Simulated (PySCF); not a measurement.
BBr2, charge +1, singlet, geometry from GFN2-xTB (a state made from the parent by changing its charge); PBE/STO-3G (PySCF).

Here is a job for PySCF.
```python
from pyscf import gto, scf, dft

mol = gto.Mole()
mol.atom = '''
    Br   -0.00000000   -0.00000000   -1.74081997
    B     0.00000000    0.00000000    0.00000000
    Br    0.00000000    0.00000000    1.74081997
'''
mol.basis = 'sto-3g'
mol.charge = 1
mol.verbose = 4
mol.build()

mf = dft.RKS(mol)
mf.xc = 'pbe'
mf.kernel()
```

Output, abridged:

```
PySCF version 2.14.0

[INPUT] verbose = 4
[INPUT] num. atoms = 3
[INPUT] num. electrons = 74
[INPUT] charge = 1
[INPUT] spin (= nelec alpha-beta = 2S) = 0
[INPUT] symmetry False subgroup None
[INPUT] Mole.unit = angstrom
[INPUT] Symbol           X                Y                Z      unit          X                Y                Z       unit  Magmom
[INPUT]  1 Br     0.000000000000   0.000000000000  -1.740819970000 AA    0.000000000000   0.000000000000  -3.289672975474 Bohr   0.0
[INPUT]  2 B      0.000000000000   0.000000000000   0.000000000000 AA    0.000000000000   0.000000000000   0.000000000000 Bohr   0.0
[INPUT]  3 Br     0.000000000000   0.000000000000   1.740819970000 AA    0.000000000000   0.000000000000   3.289672975474 Bohr   0.0

nuclear repulsion = 292.582274036355
number of shells = 19
number of NR pGTOs = 123
number of NR cGTOs = 41
basis = sto-3g
ecp = {}

******** <class 'pyscf.dft.rks.RKS'> ********
method = RKS
initial guess = minao
damping factor = 0
level_shift factor = 0
DIIS = <class 'pyscf.scf.diis.CDIIS'>
diis_start_cycle = 1
diis_space = 8
diis_damp = 0
SCF conv_tol = 1e-09
SCF conv_tol_grad = None
SCF max_cycles = 50
direct_scf = True
direct_scf_tol = 1e-13
XC library pyscf.dft.libxc version 7.1.2
    S. Lehtola, C. Steigemann, M. J. T. Oliveira, and M. A. L. Marques,  SoftwareX 7, 1–5 (2018)
XC functionals = pbe
    J. P. Perdew, K. Burke, and M. Ernzerhof,  Phys. Rev. Lett. 77, 3865 (1996)
    J. P. Perdew, K. Burke, and M. Ernzerhof,  Phys. Rev. Lett. 78, 1396 (1997)
    J. P. Perdew, K. Burke, and M. Ernzerhof,  Phys. Rev. Lett. 77, 3865 (1996)
    J. P. Perdew, K. Burke, and M. Ernzerhof,  Phys. Rev. Lett. 78, 1396 (1997)
radial grids:
    Treutler-Ahlrichs [JCP 102, 346 (1995); DOI:10.1063/1.469408] (M4) radial grids

becke partition: Becke, JCP 88, 2547 (1988); DOI:10.1063/1.454033
pruning grids: <function nwchem_prune>
grids dens level: 3
symmetrized grids: False
atomic radii adjust function: <function treutler_atomic_radii_adjust>
small_rho_cutoff = 0
Set gradient conv threshold to 3.16228e-05
Initial guess from minao.
tot grids = 54896
init E= -5109.33249701757
  HOMO = -0.58661390279701  LUMO = -0.279970017336284  gap/eV = 8.34421
cycle= 1 E= -5115.29097046043  delta_E= -5.96  |g|= 0.645  |ddm|= 2.58
  HOMO = -0.446427865528193  LUMO = -0.344935039287255  gap/eV = 2.76176
cycle= 2 E= -5114.26096153311  delta_E= 1.03  |g|= 1.76  |ddm|= 3.48
  HOMO = -0.472513257715519  LUMO = -0.252483772735924  gap/eV = 5.98731
cycle= 3 E= -5115.46589621193  delta_E= -1.2  |g|= 0.0298  |ddm|= 2.59
  HOMO = -0.475778768030714  LUMO = -0.26097445133418  gap/eV = 5.84512
cycle= 4 E= -5115.46626438235  delta_E= -0.000368  |g|= 0.00129  |ddm|= 0.0498
  HOMO = -0.476154794056341  LUMO = -0.261225897869514  gap/eV = 5.84851
cycle= 5 E= -5115.46626503  delta_E= -6.48e-07  |g|= 9.72e-05  |ddm|= 0.00219
  HOMO = -0.476151598604788  LUMO = -0.261229238282278  gap/eV = 5.84834
cycle= 6 E= -5115.46626503371  delta_E= -3.71e-09  |g|= 3.39e-05  |ddm|= 0.000251
  HOMO = -0.476152226794251  LUMO = -0.261225631384974  gap/eV = 5.84845
cycle= 7 E= -5115.46626503415  delta_E= -4.37e-10  |g|= 1.91e-06  |ddm|= 4.62e-05
  HOMO = -0.47615234715237  LUMO = -0.261225053464065  gap/eV = 5.84847
Extra cycle  E= -5115.46626503414  delta_E= 1.09e-11  |g|= 4.74e-06  |ddm|= 9.75e-06
converged SCF energy = -5115.46626503414
```
